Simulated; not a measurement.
These are the eigenvalues of the occupied orbitals of an atom or ion with whole-number occupations (hartree). Method: Dirac Kohn-Sham, LDA (Slater exchange, Perdew-Wang correlation), spin-unpolarised, spherical densities, point nucleus; computed with a radial shooting solver on a logarithmic mesh with Libxc functionals.

1s1/2: -4143.719
2s1/2: -772.0691
2p1/2: -744.3066
2p3/2: -611.1342
3s1/2: -195.3866
3p1/2: -182.7796
3p3/2: -152.1890
3d3/2: -132.1365
3d5/2: -125.8931
4s1/2: -50.63324
4p1/2: -44.98110
4p3/2: -37.04011
4d3/2: -28.01114
4d5/2: -26.54674
4f5/2: -14.68051
4f7/2: -14.30284
5s1/2: -12.46313
5p1/2: -10.28459
5p3/2: -8.41669
5d3/2: -5.22629
5d5/2: -4.94839
6s1/2: -3.21000
6p1/2: -2.54412
6p3/2: -2.18385
5f5/2: -1.64607
5f7/2: -1.61232
7p1/2: -1.00509
7p3/2: -0.91628

Which element is it, and in what charge state? The configuration may be excited. Open shells, if any, are shared by 2j + 1.

Answer. Z = 91, protactinium, charge +4: Pa4+ in [Xe] 4f14 5d10 5f1 6s1 6p6 7p1. The list shows which subshells hold electrons but not how many an open one holds; the 1s level, -4143.7 hartree, gives Z - s = 91.0 by -(Z - s)^2/2, which with screening and relativity narrows Z to a few neighbours, and the depths of the outer levels then fix element, charge and occupations together.

Run time: the run behind this took 0.36 s of wall time on one thread (processor not recorded).
